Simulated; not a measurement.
Consider the formal exchange of groups at a Ge–C bond: `N=[C](N)[GeH3]` + `C=C[Se]CC` → `C=C[Se][GeH3]` + `CCC(=N)N`.

Calculated with an electronic-structure code (gas phase, PBE0-D4/def2-TZVP geometries, no zero-point term in ΔE). CCSD(T)/CBS is the MP2 limit (def2-TZVPP, def2-QZVPP) plus CCSD(T) − MP2 in def2-TZVPP, frozen cores. DFT in def2-TZVPP. For Ge, Se outer-core shells are correlated without core-valence functions, which leaves a few kJ/mol of doubt a bond. Scalar relativity is left out up to krypton. Each species was taken in one conformer, which may not be the lowest.

```csv
level,ΔE (kJ/mol)
ωB97M-V,-98.6
PBE,-91.9
r2SCAN,-96.2
SCS-MP2/def2-TZVPP,-94.1
MP2/def2-QZVPP,-93.7
SCS-MP2/def2-QZVPP,-95.1
HF/CBS(def2),-119.2
CCSD/CBS(def2),-99.1
```

Q: What does CCSD(T)/CBS give? (Best estimate.)

A: Computed: -95.1 kJ/mol. The listed levels differ from it by -3.5, 3.2, -1.1, 1.0, 1.4, 0.0, -24.1, -4.0 kJ/mol.

Largest T1 diagnostic among the species: 0.013.

The D4 term adds +3.3 kJ/mol with B3LYP and +1.7 kJ/mol with PBE0; it sums over pairs of atoms, weighted by their polarisabilities, and B3LYP, whose exchange is more repulsive, gets the larger term. In def2-TZVPP, CCSD(T) changes the Hartree–Fock value by +26.1 kJ/mol (the triples alone add +4.0 kJ/mol) and MP2 changes it by +26.7 kJ/mol. From PBE to PBE0 (25 % exact exchange), in def2-TZVPP and without D4, ΔE moves by −8.9 kJ/mol.

B3LYP here is the variant with VWN-RPA as its local correlation; programs differ in this.

CCSD(T)/CBS has its own doubt, a few kJ/mol and more with outer-core shells, so smaller differences from it don't rank the levels.

Wall times of runs on species here (10 to 13 atoms): PBE0-D4/def2-TZVPP single point (4 runs), 1.7 to 4.2 s each on 2 to 4 threads, plus one NVIDIA H100 GPU for one of the runs; PBE0-D4/def2-TZVP vibrational analysis, 3.2 min on 4 threads. They ran on various AMD EPYC and Arm Neoverse processors (where recorded). Some hosts and some GPUs were shared, so the times are rough. The program was a development build.
